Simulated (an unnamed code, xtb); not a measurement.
One start, two levels: C2H6Cl2Si (intended: SMILES [SiH3][C@@H](Cl)CCl), flat 2D drawing with 0.05 A of noise.

```xyz
11

Si    -0.4373     0.9801    -0.7896
C      0.8766    -0.0069    -0.2872
Cl     2.1330    -1.2989     0.2476
C     -0.2569    -0.8591     0.8588
Cl    -1.3019    -1.4867     2.0495
H     -1.4546     0.6243     0.0813
H      0.6747     1.5771    -1.7620
H     -1.2642     1.9673    -1.1734
H      1.5523     0.3535    -1.0115
H     -1.0801    -0.2496     0.6512
H      0.5584    -1.6008     1.1354
```
Charge 0, spin multiplicity 1.

With GFN2-xTB in xtb the first stationary point (minimum) lies 284.5 kcal/mol below the start; the intended bonds are there, as the stereoisomer [SiH3][C@H](Cl)CCl; point group C1.

What does B3LYP (VWN5)/def2-TZVP, restricted as run in the unnamed code give from the same start?

The same connectivity: the first stationary point (minimum) lies 296.2 kcal/mol below the start; the intended bonds are there, as the stereoisomer [SiH3][C@H](Cl)CCl; point group C1.
Distances (Å): Si1–C2 1.909, Si1–H6 1.480, Si1–H7 1.478, Si1–H8 1.479, C2–Cl3 1.828, C2–C4 1.520, C2–H9 1.090, C4–Cl5 1.809, C4–H10 1.087, C4–H11 1.087; angles (°): C2–Si1–H6 108.1, C2–Si1–H7 107.9, C2–Si1–H8 110.8, H6–Si1–H7 110.5, H6–Si1–H8 110.1, H7–Si1–H8 109.5, Si1–C2–Cl3 107.1, Si1–C2–C4 117.0, Si1–C2–H9 110.6, Cl3–C2–C4 106.6, Cl3–C2–H9 105.2, C4–C2–H9 109.7, C2–C4–Cl5 110.4, C2–C4–H10 111.8 (the first ones only).  Bonds are judged by distance (1.2 times the sum of covalent radii, 1.32 for bridging hydrogen, 1.5 where pieces are held stiffly; atoms across a flat four-ring of two O, N, S or halogen bridges, and doubly bridged s-block atoms, are not joined).
